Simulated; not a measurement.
Starting geometry of a relaxation: C2H9NSi2 (intended: SMILES C[SiH2]/C=N/[SiH3]), H12 moved onto Si2.

```xyz
14

C      1.8175     0.8022     0.2518
Si     1.0079    -0.7183    -0.4673
C     -0.7680    -0.7568     0.0179
N     -1.5440     0.2026    -0.3356
Si    -3.2669     0.2205     0.1060
H      1.3117     1.7095    -0.1376
H      1.7336     0.7775     1.3577
H      2.8881     0.8223    -0.0380
H      1.6816    -1.9198     0.0466
H      1.1147    -0.6836    -1.9333
H     -1.1367    -1.5962     0.6013
H      2.4554    -0.5036    -0.6069
H     -3.3976     0.2094     1.5707
H     -3.8973     1.4343    -0.4334
```
Charge 0, spin multiplicity 1.

Level of theory: PBE/def2-TZVP, restricted as run.

After 50 energy evaluations the energy has fallen by 83.2 kcal/mol and it ends as a complex of CH6Si + CH3NSi (closest contact H6···H13 2.9 Å). Against the start: No longer counted as bonds: Si2–C3 (1.84 → 3.77 Å). The end point (Cs): very flat minimum (lowest mode 18 cm⁻¹; its symmetry is not resolved).

Final geometry:
```xyz
14

C      1.4249     1.0839     0.2433
Si     1.8688    -0.6198    -0.4099
C     -1.7518    -1.6547    -0.4098
N     -2.1839    -0.6488    -0.0089
Si    -3.1709     0.7930     0.6086
H      0.3387     1.1810     0.3863
H      1.9156     1.2684     1.2096
H      1.7493     1.8648    -0.4592
H      1.4259    -1.6943     0.5382
H      1.2007    -0.8849    -1.7263
H     -1.4893    -2.6286    -0.7805
H      3.3453    -0.7683    -0.6096
H     -2.2136     0.9792     1.7813
H     -2.4598     1.7291    -0.3631
```

Another start of this set ends 53.7 kcal/mol lower at this level (N[SiH2]/C=C/[SiH3]; C1). Distances between the pieces and their soft modes are only loosely converged. Bonds are judged by distance (1.2 times the sum of covalent radii, 1.32 for bridging hydrogen, 1.5 where pieces are held stiffly; atoms across a flat four-ring of two O, N, S or halogen bridges, and doubly bridged s-block atoms, are not joined).
